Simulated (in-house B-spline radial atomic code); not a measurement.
Og³⁺. Computed with a B-spline radial atomic code. Model: all-electron spherical atom, spin shells full or empty, radial basis limit, no spin-orbit coupling, Breit or QED, empty-state partial waves extrapolated as (l+1/2)^-4, RPA, G0W0 and static COHSEX of the highest shell as one setting changes (uncorrelated shells keep exact exchange).

Configuration taken from the isoelectronic series.

Without the two-electron picture change, core correlation of heavy ions comes too large.

Given: element Og; charge 3; filled core Rn; hamiltonian one-electron scalar X2C; mean-field start r2SCAN; highest l of empty states 9; nuclear rms radius 6.1352 fm; highest mean-field shell 7p up.

Shell: 5f 7 7, 6d 5 5, 7s 1 1, 7p 3 0 (electrons up and down).

```
lowest nl shells left uncorrelated  RPA correlation energy (hartree)  G0W0 level (eV)  G0W0 minus most complete (meV)  COHSEX level (eV)  linearised minus solved G0W0 (meV)
                                 0                           -11.397          -38.441                               0            -40.187                               -13.7
                                 1                                 ?                ?                               ?                  ?                                   ?
                                 2                           -10.572          -38.441                             0.2            -40.187                               -13.7
                                 3                           -9.8364          -38.441                             0.3            -40.187                               -13.7
                                 4                           -9.6201          -38.441                             0.1            -40.187                               -13.7
                                 5                           -8.9423          -38.442                            -1.2             -40.19                               -13.7
                                 6                                 ?                ?                               ?                  ?                                   ?
                                 7                           -7.5891          -38.442                            -0.6            -40.188                               -13.7
                                 8                           -6.9915          -38.447                            -5.6              -40.2                               -13.7
                                 9                           -5.9129          -38.441                             0.2            -40.192                               -13.7
                                10                           -4.3092          -38.424                            16.6            -40.162                               -13.6
                                11                            -4.159          -38.426                              15            -40.168                               -13.6
                                12                           -3.6592          -38.437                             3.6            -40.195                               -13.7
                                13                           -2.7552           -38.42                            21.1            -40.163                               -13.6
                                14                           -2.5699          -38.448                            -7.3            -40.214                               -13.7
                                15                           -1.1188          -38.323                           118.3            -39.981                               -12.9
                                16                          -0.76968          -38.301                           139.7            -39.947                               -12.9
                                17                          -0.11575          -38.057                           384.1            -39.349                               -12.3
                                18                         -0.051481           -38.03                           410.9            -39.171                               -11.8
```

Task: What follows for lowest nl shells left uncorrelated = 1?

Result: RPA correlation energy -10.849 hartree; G0W0 level -38.441 eV; G0W0 minus most complete 0.1 meV; COHSEX level -40.187 eV; linearised minus solved G0W0 -13.7 meV.

Task: What follows for lowest nl shells left uncorrelated = 6?

Result: RPA correlation energy -7.7828 hartree; G0W0 level -38.44 eV; G0W0 minus most complete 0.5 meV; COHSEX level -40.186 eV; linearised minus solved G0W0 -13.7 meV.

Cost: 19 timed runs behind this needed 2.4 to 25 s of wall time each (median 12 s), on one thread of Arm Neoverse N1. The hosts were shared with other jobs.
